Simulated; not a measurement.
Values are calculated unless marked as measured or tabulated.
Species: Bi5+. Configuration: [Xe] 4f14 5d10 (the NIST ground configuration). Code: a radial shooting solver on a logarithmic mesh with Libxc functionals. Model: scalar-relativistic Kohn-Sham, SCAN, spin-polarised, spherical densities, finite nucleus; meta-GGA in the generalised Kohn-Sham scheme; Fermi nuclear charge, rms radius 5.5211 fm.

Normalised radial functions P(r) = r R(r), r in bohr:

```
   r/bohr * 5p (the largest magnitude, 1.22, reaches the edge; | marks zero)
 0.001845                             *
 0.002114                             *
 0.002442                             *
 0.002797                             *
  0.00323                             *
 0.003701                             |*
  0.00424                             |*
 0.004897                             |*
  0.00561                             |*
 0.006428                             |*
 0.007423                             | *
 0.008505                             | *
 0.009822                             | *
  0.01125                             |  *
  0.01289                             |   *
  0.01489                             |   *
  0.01706                             |    *
   0.0197                             |     *
  0.02257                             |     *
  0.02586                             |      *
  0.02986                             |      *
  0.03421                             |      *
   0.0392                             |      *
  0.04527                             |     *
  0.05186                             |    *
   0.0599                             |  *
  0.06862                             *
  0.07862                          *  |
   0.0908                       *     |
    0.104                    *        |
   0.1192                   *         |
   0.1376                   *         |
   0.1577                      *      |
   0.1821                          *  |
   0.2086                             |  *
    0.239                             |       *
   0.2761                             |            *
   0.3163                             |              *
   0.3653                             |            *
   0.4185                             |       *
   0.4794                             *
   0.5537                   *         |
   0.6344          *                  |
   0.7268     *                       |
   0.8394  *                          |
   0.9616   *                         |
    1.111       *                     |
    1.272            *                |
    1.458                 *           |
    1.684                      *      |
    1.929                         *   |
     2.21                           * |
    2.552                            *|
    2.924                             *
    3.377                             *
    3.869                             *
```

5p: eigenvalue -152.72 eV, 3 radial nodes at r = 0.0683, 0.197, 0.476 bohr, <r> = 0.945 bohr, 90 % of the charge inside 1.36 bohr.

Time and hardware: the run behind this took 0.18 s of wall time on one thread (processor not recorded).
